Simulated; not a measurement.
Candidate structures and what became of them. Ge(Me)4, drawn as [CH3][Ge]([CH3])([CH3])[CH3]. Multiplicity 1 throughout.

Atoms are numbered as in this geometry, which each start damages in one way:

```xyz
17

C     -0.2048    -1.0613    -1.6657
Ge     0.0023     0.0003     0.0011
C     -0.0768     1.9403    -0.4334
C     -1.4700    -0.4526     1.2600
C      1.7520    -0.4274     0.8408
H     -1.1527    -0.8399    -2.1496
H     -0.1752    -2.1270    -1.4504
H      0.5941    -0.8346    -2.3662
H      0.3539     2.5349     0.3697
H     -1.1067     2.2612    -0.5759
H      0.4758     2.1552    -1.3463
H     -2.4352    -0.2429     0.8069
H     -1.4410    -1.5051     1.5231
H     -1.3918     0.1279     2.1749
H      1.8424    -1.4939     1.0217
H      2.5731    -0.1241     0.1982
H      1.8605     0.0890     1.7911
```
Charge 0, spin multiplicity 1.

Level of theory: PBE/def2-TZVP, restricted.

```json
[
 {"": "A", "start": "all coordinates scaled by 0.88", "first stationary point": "minimum", "final structure": "same bonds", "point group": "Td", "ΔE (kcal/mol)": "0.0"},
 {"": "B", "start": "bond Ge2-C5 stretched by 1.4 A", "first stationary point": "minimum", "final structure": "same bonds", "point group": "Td", "ΔE (kcal/mol)": "0.0"},
 {"": "C", "start": "positions of C1 and Ge2 exchanged", "first stationary point": "minimum", "final structure": "C[C](C)(C)[GeH3]", "point group": "C3v", "ΔE (kcal/mol)": "24.0"},
 {"": "D", "start": "all coordinates scaled by 1.25", "first stationary point": "minimum", "final structure": "same bonds", "point group": "Td", "ΔE (kcal/mol)": "0.0"},
 {"": "E", "start": "positions of Ge2 and C3 exchanged", "first stationary point": "minimum", "final structure": "C[C](C)(C)[GeH3]", "point group": "C3v", "ΔE (kcal/mol)": "24.0"}
]
```

ΔE is the electronic energy of the final structure above the lowest one found. Bonds are judged by distance (1.2 times the sum of covalent radii, 1.32 for bridging hydrogen, 1.5 where pieces are held stiffly; atoms across a flat four-ring of two O, N, S or halogen bridges, and doubly bridged s-block atoms, are not joined). These are local relaxations, not a global search.
C, E: The multiplicity was held at 1; other spin states were not compared, and one may lie lower.
